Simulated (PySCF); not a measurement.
C2H7ClGe, SMILES C[CH2][GeH2][Cl].

Geometry: PBE0-D3(BJ)/def2-SVP. The values are those of a single conformer.

Two levels are set side by side: TDA-PBE/def2-SVPD (PySCF) and TDA-LC-ωPBE/def2-SVPD (PySCF). Vertical, same geometry. The lowest singlet is HOMO→LUMO 99 % with PBE and HOMO→LUMO 59 %, HOMO→LUMO+1 26 % with the other functional; states are paired by order. Differences are taken from unrounded values.

```json
[
 {"quantity": "lowest singlet excitation (eV)", "TDA-LC-ωPBE": "7.39"},
 {"quantity": "lowest triplet excitation (TDA) (eV)", "TDA-LC-ωPBE": "6.87"}
]
```

### Question
What does TDA-PBE give, and how far is it from TDA-LC-ωPBE? (Estimate from the structure and the level; the computed values follow.)

### Answer

| quantity | TDA-PBE | TDA-PBE minus TDA-LC-ωPBE |
|---|---|---|
| lowest singlet excitation (eV) | 6.14 | -1.25 |
| lowest triplet excitation (TDA) (eV) | 5.79 | -1.08 |

A lower first singlet is the usual sign of a functional without exact exchange. Differences between two approximate levels are no errors against the true value.

Rough cost on one machine, each run with all the roots and properties that it gave: TDA-LC-ωPBE against TDA-PBE about 4 times.
